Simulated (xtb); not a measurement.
C3H8N, charge -1, singlet, at a GFN2-xTB geometry (a state made from the parent by changing its charge).

xtb was given this input:
```
$ xtb mol.xyz --gfn 2 --chrg -1 --hess --json

# file mol.xyz
12

C     -1.06514247     0.87482569     0.43475673
C     -0.05631395    -0.08634724    -0.35637564
C      1.36727898     0.35345142     0.03385904
N     -0.19281555    -1.43681428    -0.14850170
H     -0.87820380     1.93179625     0.21920061
H     -0.95925455     0.70554949     1.50642648
H     -2.09123350     0.63863292     0.15005314
H     -0.20006760     0.30094421    -1.46976841
H      1.52370475     1.42090237    -0.14504011
H      1.53379266     0.13923126     1.08826481
H      2.09321071    -0.21361486    -0.54565673
H     -1.14717516    -1.71732097    -0.43740874
```

Question: What does this run give for the harmonic frequencies (imaginary ones negative), partial charges in atom order, HOMO-LUMO gap, total energy, zero-point energy?

Answer: 
```
Item                                                                                                                                                                                                                   Result
----------------------------------------------  -----------------------------------------------------------------------------------------------------------------------------------------------------------------------------
harmonic frequencies (imaginary ones negative)  169, 214, 328, 380, 408, 477, 701, 861, 903, 940, 1008, 1079, 1161, 1221, 1311, 1333, 1368, 1411, 1496, 1511, 1514, 1524, 1792, 2896, 2931, 2975, 2985, 3001, 3013, 3078 cm⁻¹
partial charges in atom order                                                                          C1 -0.09, C2 0.13, C3 -0.08, N4 -0.68, H5 -0.04, H6 -0.02, H7 -0.02, H8 -0.15, H9 -0.03, H10 0.00, H11 0.00, H12 -0.02
HOMO-LUMO gap                                                                                                                                                                                                         8.03 eV
total energy                                                                                                                                                                                                      -13.5224 Eh
zero-point energy                                                                                                                                                                                               62.9 kcal/mol
```
